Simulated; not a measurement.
Reactions of CH₁₀AlNSi₂ (`[CH3][Al]([NH2])[SiH2][SiH3]`).

Isolated molecules relaxed with PBE0-D4/def2-TZVP; ΔE leaves out vibrations. CCSD(T)/CBS is the MP2 limit (def2-TZVPP, def2-QZVPP) plus CCSD(T) − MP2 in def2-TZVPP, frozen cores. This one scheme is used for every species. Double bonds are as drawn, so ΔE can hold a change between cis and trans. Functionals use def2-TZVPP. No spin–orbit coupling; open shells (•) take unrestricted orbitals. Each species was taken in one conformer, which may not be the lowest. Close contacts that the SMILES don't draw, and that count in the energies: S···B 2.18 Å in `[SiH3][SiH2]BC=S`.

```json
{"reaction": "`[CH3][Al]([NH2])[SiH2][SiH3]` + HCl → `[CH3][Al]([NH2])[Cl]` + `[SiH3][SiH3]`", "r2SCAN-D4 (kJ/mol)": "-156", "PBE-D4 (kJ/mol)": "-137"}
{"reaction": "`[CH3][Al]([NH2])[SiH2][SiH3]` + H–F → `[CH3][Al]([NH2])[SiH2]F` + SiH₄", "r2SCAN-D4 (kJ/mol)": "-99", "PBE-D4 (kJ/mol)": "-82"}
{"reaction": "`[CH3][Al]([NH2])[SiH2][SiH3]` → `[NH2][Al]([SiH3])[CH2][SiH3]`", "r2SCAN-D4 (kJ/mol)": "6", "PBE-D4 (kJ/mol)": "13"}
{"reaction": "`[CH3][Al]([NH2])[SiH2][SiH3]` → `[CH3][Al][NH2]`• + `[SiH2][SiH3]`•", "r2SCAN-D4 (kJ/mol)": "285", "PBE-D4 (kJ/mol)": "294"}
{"reaction": "`[CH3][Al]([NH2])[SiH2][SiH3]` + CH₄ → `[CH3][Al]([CH3])[NH2]` + `[SiH3][SiH3]`", "r2SCAN-D4 (kJ/mol)": "28", "PBE-D4 (kJ/mol)": "36"}
{"reaction": "`[CH3][Al]([NH2])[SiH2][SiH3]` + `O/C=N/[SiH3]` → `[CH3][Al]([NH2])[OH]` + `[SiH3]/N=C\\[SiH2][SiH3]`", "r2SCAN-D4 (kJ/mol)": "-73", "PBE-D4 (kJ/mol)": "-60"}
{"reaction": "`[CH3][Al]([NH2])[SiH2][SiH3]` + NH₃ → `[NH2][Al]([NH2])[SiH2][SiH3]` + CH₄", "r2SCAN-D4 (kJ/mol)": "-93", "PBE-D4 (kJ/mol)": "-85"}
{"reaction": "`[CH3][Al]([NH2])[SiH2][SiH3]` + `NC(O)O` → `[CH3][Al]([NH2])[NH2]` + `OC(O)[SiH2][SiH3]`", "r2SCAN-D4 (kJ/mol)": "-60", "PBE-D4 (kJ/mol)": "-49"}
{"reaction": "`[CH3][Al]([NH2])[SiH2][SiH3]` + H₂S → `[CH3][Al]([NH2])[SH]` + `[SiH3][SiH3]`", "r2SCAN-D4 (kJ/mol)": "-98", "PBE-D4 (kJ/mol)": "-85"}
{"reaction": "`[CH3][Al]([NH2])[SiH2][SiH3]` + `CBC=S` → `[SiH3][SiH2]BC=S` + `[CH3][Al]([CH3])[NH2]`", "r2SCAN-D4 (kJ/mol)": "12", "PBE-D4 (kJ/mol)": "13"}
```

Q: Give the CCSD(T)/CBS values in the same order. (An estimate is asked.)

A: the program gave: -156, -100, 0, 311, 24, -91, -92, -67, -99, 16 kJ/mol.

Largest T1 diagnostic: 0.020, for `[SiH3][SiH2]BC=S`.

Wall-clock times of runs on species here (2 to 15 atoms): PBE-D4/def2-TZVPP single point (24 runs), 0.2 to 3.9 s each on 2 to 4 threads, plus one NVIDIA H100 GPU for 2 of the runs; r2SCAN-D4/def2-TZVPP single point (24 runs), 0.45 to 9 s each on 2 to 4 threads, plus one NVIDIA H100 GPU for 2 of the runs; PBE0-D4/def2-TZVP relaxation (24 runs), 0.6 s to 3.3 min each on 2 to 4 threads, plus one NVIDIA H100 GPU for 2 of the runs; PBE0-D4/def2-TZVP vibrational analysis (18 runs), 1.2 s to 3.5 min each on 2 to 4 threads. They ran on various AMD EPYC, Arm Neoverse and Intel Xeon processors (where recorded). Some hosts and some GPUs were shared, and the program was a development build.
